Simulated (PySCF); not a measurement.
## NMR data sheet: C₂H₁₁B₃N₄

```
Formula        : C2H11B3N4
SMILES         : CN(C)B1NBNBN1
Carbon signals : 1
Proton signals : 4
```

Atom-mapped SMILES (the numbers label the heavy atoms): `[CH3:1][N:2]([CH3:3])[B:4]1[NH:5][BH:6][NH:7][BH:8][NH:9]1`. Each H is labelled by its parent atom.

- NMR shieldings at PBE0/pcSseg-1/GIAO
- coordinates at the PBE0-D3(BJ)/def2-SVP level
- code: PySCF 2.14
- no relativistic terms, one computed conformer, rapidly exchanging positions averaged, in vacuum

Chemical shifts δ = σref − σ; TMS for 1H (31.27 ppm), 13C (184.41 ppm); 11B (100.73 ppm) against BF3·OEt2; 15N (265.67 ppm) against NH3, all at this level.

```tsv
carbon	δC, type	δH (multiplicity)	HMBC from (2–3 bonds)	span of the C tensor (ppm)
C1/C3	36.7, CH3	2.56 (s)	H(C1)/H(C3)	58
```

Other nuclei:
```tsv
atoms	nucleus	environment	δ (ppm)	σ (ppm)
H(N7)	1H	hydrogen on a nitrogen bonded to 2 B, in a 6-membered ring	5.01	26.26
H(B6)/H(B8)	1H	hydrogen on a boron bonded to 2 N, in a 6-membered ring	4.64	26.63
H(N5)/H(N9)	1H	hydrogen on a nitrogen bonded to 2 B, in a 6-membered ring	4.48	26.79
B6/B8	11B	boron bonded to 2 N, H, in a 6-membered ring	27.9	72.9
B4	11B	boron bonded to 3 N, in a 6-membered ring	21.0	79.7
N7	15N	nitrogen bonded to 2 B, H, in a 6-membered ring	136.3	129.3
N5/N9	15N	nitrogen bonded to 2 B, H, in a 6-membered ring	119.9	145.8
N2	15N	nitrogen bonded to 2 C, B	55.8	209.8
```

- δC 36.7: methyl carbon bonded to N; pulled downfield by the heteroatom.
- δH 5.01, 4.48: hydrogen on a nitrogen bonded to 2 B, in a 6-membered ring; exchangeable, gas-phase position.
- δH 4.64: hydrogen on a boron bonded to 2 N, in a 6-membered ring.
- δH 2.56: hydrogen on a methyl carbon bonded to N; its carbon carries N, which withdraws density.

OH/NH shifts are gas-phase values; hydrogen bonding in solution moves them, usually downfield. Hydrogens on boron are broadened and split by 11B (spin 3/2, 80 %) and 10B (spin 3). Shifts are as computed. Against solution values, carbons near 30 ppm lie about +2 ppm off and those near 130 ppm about +5 ppm. Of 1211 compounds with measured shifts, 218 miss one by over three times the rms of a fit or turn the order of signals round; such compounds aren't used in these exercises. Experimental scales use liquid or dissolved standards, which lie at an offset from isolated NH3 (liquid NH3: subtract about 20 ppm). No couplings were computed; multiplicities are counted from neighbouring protons, with m where these are inequivalent, close in shift, in a saturated or five-membered ring or joined by F or P, and br s for small geminal =CH2 splittings.

Timing: the PBE0/pcSseg-1 NMR shielding run behind this (20 atoms in its input) needed 27 s (wall time) on one thread of AMD EPYC 9B14, with a peak memory of 0.94 GiB. The host was shared with other jobs.
